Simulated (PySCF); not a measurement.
## Steps of a relaxation of Dy(OCH3)2

Dy(OCH3)2 (singlet in the valence; each metal's 4f electrons, 10 of them, lie in its core potential, out of spins and levels). PySCF 2.14.0, RKS PBE0, Dy lcecp-0-SVP with ECP56, O def2-SVP, C def2-SVP, H def2-SVP; non-relativistic Hamiltonian with scalar-relativistic core potentials where named; density fitting; no spin-orbit coupling. Origin of the start: template. Columns: position (Å) and force (eV/Å). Energies are counted from the last step; some of the 8 steps are shown. Forces carry noise of the integration grid, about 0.01 to 0.03 eV/Å.

Run from Python with OMP_NUM_THREADS=2. Where DIIS fails, smearing, a level shift and second-order steps follow.
It took 42 s on 2 threads of Arm Neoverse V1, with other jobs on the host, from the converged density of the start.

```xyz
11
step 0  E = 0.199 eV
Dy    0.0000    0.0000   -0.3262     0.00    0.00    0.83
O     1.9992    0.0000    0.5685     0.17    0.00   -0.15
C     3.2862    0.0000    1.1445    -2.26    0.00   -0.91
H     4.0376    0.0000    0.3549     0.68    0.00   -0.20
H     3.4079    0.8900    1.7619     0.40    0.38    0.43
H     3.4079   -0.8900    1.7619     0.40   -0.38    0.43
O    -1.9992    0.0000    0.5685    -0.17    0.00   -0.15
C    -3.2862    0.0000    1.1445     2.26    0.00   -0.91
H    -4.0376    0.0000    0.3549    -0.68    0.00   -0.20
H    -3.4079   -0.8900    1.7619    -0.40   -0.38    0.43
H    -3.4079    0.8900    1.7619    -0.40    0.38    0.43
```

```xyz
11
step 2  E = 0.010 eV
Dy    0.0000    0.0000   -0.2983     0.00    0.00    0.20
O     1.9822    0.0000    0.5445    -0.10    0.00   -0.15
C     3.2224    0.0000    1.1213     0.15    0.00    0.07
H     4.0488    0.0000    0.3725    -0.03    0.00    0.02
H     3.4078    0.8863    1.7697    -0.03   -0.01   -0.02
H     3.4078   -0.8863    1.7697    -0.03    0.01   -0.02
O    -1.9822    0.0000    0.5445     0.10    0.00   -0.15
C    -3.2224    0.0000    1.1213    -0.15    0.00    0.07
H    -4.0488    0.0000    0.3725     0.03    0.00    0.02
H    -3.4078   -0.8863    1.7697     0.03    0.01   -0.02
H    -3.4078    0.8863    1.7697     0.03   -0.01   -0.02
```

```xyz
11
step 5  E = 0.001 eV
Dy    0.0000    0.0000   -0.2795     0.00    0.00   -0.04
O     1.9983    0.0000    0.5006     0.10    0.00    0.02
C     3.2216    0.0000    1.1214    -0.04    0.00   -0.03
H     4.0689    0.0000    0.3996     0.01    0.00    0.01
H     3.3774    0.8875    1.7734     0.01    0.00    0.01
H     3.3774   -0.8875    1.7734     0.01    0.00    0.01
O    -1.9983    0.0000    0.5006    -0.10    0.00    0.02
C    -3.2216    0.0000    1.1214     0.04    0.00   -0.03
H    -4.0689    0.0000    0.3996    -0.01    0.00    0.01
H    -3.3774   -0.8875    1.7734    -0.01    0.00    0.01
H    -3.3774    0.8875    1.7734    -0.01    0.00    0.01
```

Q: Where does the relaxation end?

A: It converges at step 7 in C2v:
```xyz
11
step 7  E = 0
Dy    0.0000    0.0000   -0.2754
O     2.0110    0.0000    0.4884
C     3.2278    0.0000    1.1203
H     4.0836    0.0000    0.4089
H     3.3784    0.8874    1.7744
H     3.3784   -0.8874    1.7744
O    -2.0110    0.0000    0.4884
C    -3.2278    0.0000    1.1203
H    -4.0836    0.0000    0.4089
H    -3.3784   -0.8874    1.7744
H    -3.3784    0.8874    1.7744
```

Q: How did the contacts change?

A: 
| contact | start (Å) | end (Å) |
| --- | --- | --- |
| Dy1–O2 (OCH3) | 2.190 | 2.151 |
| Dy1–O7 (OCH3) | 2.190 | 2.151 |


A frequency check found unstable modes (2, the lowest at -20 cm⁻¹), so the relaxed geometry is a saddle point, or these are noise. An lcecp potential fixes the number of 4f electrons, so in runs with it no electron can move into or out of that shell; real Dy(II) is rare or takes another configuration.
